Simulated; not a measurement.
Molecular dynamics of CH2BF2N

The input (input.yaml):

```yaml
crystal:
  periodic: [false, false, false]
  atoms:
    - { symbol: C, position_ang: [-0.923728, -0.029214, 1.059046] }
    - { symbol: "N", position_ang: [0.024086, 0.519018, 0.331303] }
    - { symbol: B, position_ang: [0.702726, -0.042702, -0.805955] }
    - { symbol: F, position_ang: [0.443252, -1.271741, -1.185759] }
    - { symbol: F, position_ang: [1.583211, 0.644393, -1.479177] }
    - { symbol: H, position_ang: [-1.268259, -1.037408, 0.823245] }
    - { symbol: H, position_ang: [-0.499988, 1.149656, 1.211697] }
basis:
  gaussian: { orbitals: "6-31G*" }
hamiltonian:
  xc: hf
md:
  timestep: 0.5
  n_steps: 200
  ensemble: nve
  temperature: 100.0
  initial_velocities: maxwell_boltzmann
  seed: 10379
```

Launched with:

```bash
$ dft run input.yaml --threads 1 --pin off --max-ram 2048MiB --backend cpu --events-out ev --progress --plain --runs-dir out
```

It starts at the highest image of a converged band. Of that band: Neighbouring images differ by up to 2.5 eV, so the band resolves the path poorly. A vibrational analysis at the climbing image gives 2 clearly imaginary modes (2648i, 69i cm⁻¹): a point of higher order, so a lower path passes nearby.

Output, in part (one step line in 3, the closing report, with atoms numbered from 0):

```
md step     0: t =     0.00 fs  T =   100.0 K  F+E_penalty+E_count = -8626.40991488 eV  E_kin = 0.064630 eV  conserved = -8626.34528488 eV  (40 SCF iters)
md step     3: t =     1.50 fs  T =    86.6 K  F+E_penalty+E_count = -8626.40115200 eV  E_kin = 0.055994 eV  conserved = -8626.34515804 eV  (33 SCF iters)
md step     6: t =     3.00 fs  T =    68.7 K  F+E_penalty+E_count = -8626.38939605 eV  E_kin = 0.044397 eV  conserved = -8626.34499890 eV  (32 SCF iters)
md step     9: t =     4.50 fs  T =    78.4 K  F+E_penalty+E_count = -8626.39563904 eV  E_kin = 0.050694 eV  conserved = -8626.34494552 eV  (32 SCF iters)
md step    12: t =     6.00 fs  T =   134.8 K  F+E_penalty+E_count = -8626.43176196 eV  E_kin = 0.087138 eV  conserved = -8626.34462359 eV  (31 SCF iters)
md step    15: t =     7.50 fs  T =   334.5 K  F+E_penalty+E_count = -8626.55901580 eV  E_kin = 0.216181 eV  conserved = -8626.34283522 eV  (38 SCF iters)
md step    18: t =     9.00 fs  T =  1105.9 K  F+E_penalty+E_count = -8627.05412168 eV  E_kin = 0.714756 eV  conserved = -8626.33936533 eV  (37 SCF iters)
md step    21: t =    10.50 fs  T =  3116.8 K  F+E_penalty+E_count = -8628.35903340 eV  E_kin = 2.014362 eV  conserved = -8626.34467173 eV  (35 SCF iters)
md step    24: t =    12.00 fs  T =  5503.7 K  F+E_penalty+E_count = -8629.91744688 eV  E_kin = 3.557021 eV  conserved = -8626.36042602 eV  (36 SCF iters)
md step    27: t =    13.50 fs  T =  5868.6 K  F+E_penalty+E_count = -8630.15230205 eV  E_kin = 3.792882 eV  conserved = -8626.35941961 eV  (36 SCF iters)
md step    30: t =    15.00 fs  T =  4245.4 K  F+E_penalty+E_count = -8629.09265700 eV  E_kin = 2.743797 eV  conserved = -8626.34886043 eV  (36 SCF iters)
md step    33: t =    16.50 fs  T =  2366.1 K  F+E_penalty+E_count = -8627.87302366 eV  E_kin = 1.529188 eV  conserved = -8626.34383539 eV  (38 SCF iters)
md step    36: t =    18.00 fs  T =  1189.7 K  F+E_penalty+E_count = -8627.11183425 eV  E_kin = 0.768913 eV  conserved = -8626.34292115 eV  (38 SCF iters)
md step    39: t =    19.50 fs  T =   930.4 K  F+E_penalty+E_count = -8626.94391801 eV  E_kin = 0.601319 eV  conserved = -8626.34259878 eV  (38 SCF iters)
md step    42: t =    21.00 fs  T =  1657.9 K  F+E_penalty+E_count = -8627.41401893 eV  E_kin = 1.071492 eV  conserved = -8626.34252673 eV  (37 SCF iters)
md step    45: t =    22.50 fs  T =  3326.2 K  F+E_penalty+E_count = -8628.49840056 eV  E_kin = 2.149691 eV  conserved = -8626.34870962 eV  (39 SCF iters)
md step    48: t =    24.00 fs  T =  4413.0 K  F+E_penalty+E_count = -8629.23001197 eV  E_kin = 2.852099 eV  conserved = -8626.37791310 eV  (38 SCF iters)
md step    51: t =    25.50 fs  T =  3383.5 K  F+E_penalty+E_count = -8628.50502684 eV  E_kin = 2.186733 eV  conserved = -8626.31829388 eV  (38 SCF iters)
md step    54: t =    27.00 fs  T =  5426.2 K  F+E_penalty+E_count = -8629.88470875 eV  E_kin = 3.506942 eV  conserved = -8626.37776710 eV  (35 SCF iters)
md step    57: t =    28.50 fs  T =  4053.9 K  F+E_penalty+E_count = -8628.96872964 eV  E_kin = 2.620016 eV  conserved = -8626.34871380 eV  (35 SCF iters)
md step    60: t =    30.00 fs  T =  2412.1 K  F+E_penalty+E_count = -8627.90057371 eV  E_kin = 1.558928 eV  conserved = -8626.34164554 eV  (35 SCF iters)
md step    63: t =    31.50 fs  T =  1966.5 K  F+E_penalty+E_count = -8627.61817629 eV  E_kin = 1.270961 eV  conserved = -8626.34721520 eV  (36 SCF iters)
md step    66: t =    33.00 fs  T =  2011.2 K  F+E_penalty+E_count = -8627.64484393 eV  E_kin = 1.299862 eV  conserved = -8626.34498149 eV  (36 SCF iters)
md step    69: t =    34.50 fs  T =  2792.7 K  F+E_penalty+E_count = -8628.14888971 eV  E_kin = 1.804925 eV  conserved = -8626.34396446 eV  (34 SCF iters)
md step    72: t =    36.00 fs  T =  4124.9 K  F+E_penalty+E_count = -8629.03802036 eV  E_kin = 2.665941 eV  conserved = -8626.37207893 eV  (34 SCF iters)
md step    75: t =    37.50 fs  T =  2919.1 K  F+E_penalty+E_count = -8628.21306711 eV  E_kin = 1.886636 eV  conserved = -8626.32643100 eV  (34 SCF iters)
md step    78: t =    39.00 fs  T =  4267.3 K  F+E_penalty+E_count = -8629.13399335 eV  E_kin = 2.757958 eV  conserved = -8626.37603538 eV  (35 SCF iters)
md step    81: t =    40.50 fs  T =  4043.8 K  F+E_penalty+E_count = -8628.96333316 eV  E_kin = 2.613504 eV  conserved = -8626.34982884 eV  (35 SCF iters)
md step    84: t =    42.00 fs  T =  3250.0 K  F+E_penalty+E_count = -8628.45291338 eV  E_kin = 2.100489 eV  conserved = -8626.35242427 eV  (36 SCF iters)
md step    87: t =    43.50 fs  T =  2089.0 K  F+E_penalty+E_count = -8627.69565802 eV  E_kin = 1.350118 eV  conserved = -8626.34554039 eV  (36 SCF iters)
md step    90: t =    45.00 fs  T =  1601.1 K  F+E_penalty+E_count = -8627.37640292 eV  E_kin = 1.034822 eV  conserved = -8626.34158095 eV  (37 SCF iters)
md step    93: t =    46.50 fs  T =  2621.7 K  F+E_penalty+E_count = -8628.03773653 eV  E_kin = 1.694383 eV  conserved = -8626.34335398 eV  (37 SCF iters)
md step    96: t =    48.00 fs  T =  4508.5 K  F+E_penalty+E_count = -8629.28450414 eV  E_kin = 2.913827 eV  conserved = -8626.37067701 eV  (36 SCF iters)
md step    99: t =    49.50 fs  T =  3140.0 K  F+E_penalty+E_count = -8628.37600349 eV  E_kin = 2.029379 eV  conserved = -8626.34662476 eV  (35 SCF iters)
md step   102: t =    51.00 fs  T =  3776.8 K  F+E_penalty+E_count = -8628.81047271 eV  E_kin = 2.440942 eV  conserved = -8626.36953056 eV  (33 SCF iters)
md step   105: t =    52.50 fs  T =  5182.7 K  F+E_penalty+E_count = -8629.72184956 eV  E_kin = 3.349564 eV  conserved = -8626.37228601 eV  (32 SCF iters)
md step   108: t =    54.00 fs  T =  3711.4 K  F+E_penalty+E_count = -8628.74746045 eV  E_kin = 2.398700 eV  conserved = -8626.34876022 eV  (33 SCF iters)
md step   111: t =    55.50 fs  T =  2154.6 K  F+E_penalty+E_count = -8627.73458588 eV  E_kin = 1.392536 eV  conserved = -8626.34205025 eV  (35 SCF iters)
md step   114: t =    57.00 fs  T =  2080.9 K  F+E_penalty+E_count = -8627.68753432 eV  E_kin = 1.344878 eV  conserved = -8626.34265617 eV  (34 SCF iters)
md step   117: t =    58.50 fs  T =  3401.1 K  F+E_penalty+E_count = -8628.54400014 eV  E_kin = 2.198112 eV  conserved = -8626.34588791 eV  (35 SCF iters)
md step   120: t =    60.00 fs  T =  4950.6 K  F+E_penalty+E_count = -8629.57880562 eV  E_kin = 3.199582 eV  conserved = -8626.37922388 eV  (36 SCF iters)
md step   123: t =    61.50 fs  T =  2167.2 K  F+E_penalty+E_count = -8627.74426401 eV  E_kin = 1.400661 eV  conserved = -8626.34360285 eV  (37 SCF iters)
md step   126: t =    63.00 fs  T =  2617.0 K  F+E_penalty+E_count = -8628.05319892 eV  E_kin = 1.691339 eV  conserved = -8626.36186038 eV  (37 SCF iters)
md step   129: t =    64.50 fs  T =  4707.1 K  F+E_penalty+E_count = -8629.41644397 eV  E_kin = 3.042185 eV  conserved = -8626.37425893 eV  (37 SCF iters)
md step   132: t =    66.00 fs  T =  3063.8 K  F+E_penalty+E_count = -8628.32577198 eV  E_kin = 1.980123 eV  conserved = -8626.34564898 eV  (36 SCF iters)
md step   135: t =    67.50 fs  T =  1762.0 K  F+E_penalty+E_count = -8627.48128031 eV  E_kin = 1.138770 eV  conserved = -8626.34251029 eV  (35 SCF iters)
md step   138: t =    69.00 fs  T =  1820.5 K  F+E_penalty+E_count = -8627.51955780 eV  E_kin = 1.176572 eV  conserved = -8626.34298561 eV  (36 SCF iters)
md step   141: t =    70.50 fs  T =  3180.9 K  F+E_penalty+E_count = -8628.40281905 eV  E_kin = 2.055823 eV  conserved = -8626.34699633 eV  (35 SCF iters)
md step   144: t =    72.00 fs  T =  4559.5 K  F+E_penalty+E_count = -8629.33046775 eV  E_kin = 2.946819 eV  conserved = -8626.38364857 eV  (34 SCF iters)
md step   147: t =    73.50 fs  T =  1866.2 K  F+E_penalty+E_count = -8627.54334469 eV  E_kin = 1.206136 eV  conserved = -8626.33720875 eV  (36 SCF iters)
md step   150: t =    75.00 fs  T =  2878.7 K  F+E_penalty+E_count = -8628.22118709 eV  E_kin = 1.860483 eV  conserved = -8626.36070397 eV  (36 SCF iters)
md step   153: t =    76.50 fs  T =  4944.5 K  F+E_penalty+E_count = -8629.57056556 eV  E_kin = 3.195639 eV  conserved = -8626.37492669 eV  (36 SCF iters)
md step   156: t =    78.00 fs  T =  3219.0 K  F+E_penalty+E_count = -8628.42648277 eV  E_kin = 2.080416 eV  conserved = -8626.34606683 eV  (36 SCF iters)
md step   159: t =    79.50 fs  T =  1808.7 K  F+E_penalty+E_count = -8627.51028079 eV  E_kin = 1.168963 eV  conserved = -8626.34131764 eV  (37 SCF iters)
md step   162: t =    81.00 fs  T =  2007.6 K  F+E_penalty+E_count = -8627.63867731 eV  E_kin = 1.297520 eV  conserved = -8626.34115763 eV  (36 SCF iters)
md step   165: t =    82.50 fs  T =  3772.2 K  F+E_penalty+E_count = -8628.78844543 eV  E_kin = 2.437992 eV  conserved = -8626.35045305 eV  (37 SCF iters)
md step   168: t =    84.00 fs  T =  4909.5 K  F+E_penalty+E_count = -8629.55412336 eV  E_kin = 3.173036 eV  conserved = -8626.38108711 eV  (36 SCF iters)
md step   171: t =    85.50 fs  T =  3578.4 K  F+E_penalty+E_count = -8628.66636967 eV  E_kin = 2.312750 eV  conserved = -8626.35361989 eV  (35 SCF iters)
md step   174: t =    87.00 fs  T =  3604.1 K  F+E_penalty+E_count = -8628.67687625 eV  E_kin = 2.329308 eV  conserved = -8626.34756867 eV  (35 SCF iters)
md step   177: t =    88.50 fs  T =  4036.5 K  F+E_penalty+E_count = -8628.97993997 eV  E_kin = 2.608786 eV  conserved = -8626.37115421 eV  (35 SCF iters)
md step   180: t =    90.00 fs  T =  2131.7 K  F+E_penalty+E_count = -8627.72152215 eV  E_kin = 1.377686 eV  conserved = -8626.34383597 eV  (35 SCF iters)
md step   183: t =    91.50 fs  T =  1157.8 K  F+E_penalty+E_count = -8627.08729930 eV  E_kin = 0.748287 eV  conserved = -8626.33901256 eV  (34 SCF iters)
md step   186: t =    93.00 fs  T =  2372.4 K  F+E_penalty+E_count = -8627.87752227 eV  E_kin = 1.533306 eV  conserved = -8626.34421668 eV  (34 SCF iters)
md step   189: t =    94.50 fs  T =  4695.9 K  F+E_penalty+E_count = -8629.39268989 eV  E_kin = 3.034975 eV  conserved = -8626.35771474 eV  (34 SCF iters)
md step   192: t =    96.00 fs  T =  5033.0 K  F+E_penalty+E_count = -8629.63981716 eV  E_kin = 3.252841 eV  conserved = -8626.38697581 eV  (35 SCF iters)
md step   195: t =    97.50 fs  T =  2611.8 K  F+E_penalty+E_count = -8628.02306920 eV  E_kin = 1.688009 eV  conserved = -8626.33506055 eV  (36 SCF iters)
md step   198: t =    99.00 fs  T =  3445.9 K  F+E_penalty+E_count = -8628.59085000 eV  E_kin = 2.227083 eV  conserved = -8626.36376715 eV  (37 SCF iters)
md step   200: t =   100.00 fs  T =  3247.5 K  F+E_penalty+E_count = -8628.45659447 eV  E_kin = 2.098855 eV  conserved = -8626.35773931 eV  (41 SCF iters)
Total energy: -8628.45659447 eV, -317.0899312689 hartree
Atom 0 at    -0.739283    -0.050936     1.130685 Å, force     0.944274     7.017466    -4.697114 eV/Å
Atom 1 at    -0.070420     0.728641     0.192197 Å, force    -4.295298    -2.900403     5.023303 eV/Å
Atom 2 at     0.623382    -0.082188    -0.790414 Å, force     1.267305     4.047707     0.450884 eV/Å
Atom 3 at     0.447212    -1.238558    -1.250038 Å, force    -1.524283    -3.502230    -0.166950 eV/Å
Atom 4 at     1.592288     0.529304    -1.399285 Å, force     1.222029     0.893189    -0.542276 eV/Å
Atom 5 at    -0.397991    -0.956074     0.801298 Å, force    -1.197016    -3.832203     2.028531 eV/Å
Atom 6 at    -1.649641     0.381465     1.852063 Å, force     3.582989    -1.723526    -2.096377 eV/Å
Dipole moment:    -0.419455    -0.383288     0.488413 e Å
```

All steps were run. The conserved energy wandered by up to 7.0 meV per atom (net -1.8 meV per atom), which is poor conservation. The system heated up, since it started high on the potential surface and ran downhill. A run of 0.1 ps of so small a system gives no equilibrium averages. The orbitals stay closed-shell, which can raise the energy where a bond breaks towards radicals; this wasn't checked here.

The step under study would form N2–H7 and break C1–H7. These pairs go: N2–H7 1.20 → 2.32 Å, C1–H7 1.26 → 1.24 Å. In the last frame they stand as before the step (other bonds may differ from the relaxed reactants and products). These pairs come and go: their bonding changes 15 times, last at 94 of 100 fs, so the outcome isn't settled. It ends as one piece, CH2BF2N. Pairs count as bonded within 1.25 times the sum of covalent radii (0.12 Å more for H–H).

Last frame:

```xyz
7
Properties=species:S:1:pos:R:3
C -0.739 -0.051 1.131
N -0.070 0.729 0.192
B 0.623 -0.082 -0.790
F 0.447 -1.239 -1.250
F 1.592 0.529 -1.399
H -0.398 -0.956 0.801
H -1.650 0.382 1.852
```

Time of the run: 93 s on 1 thread of AMD EPYC 9R45 (Zen 5) (shared host), peak memory 0.15 GiB.
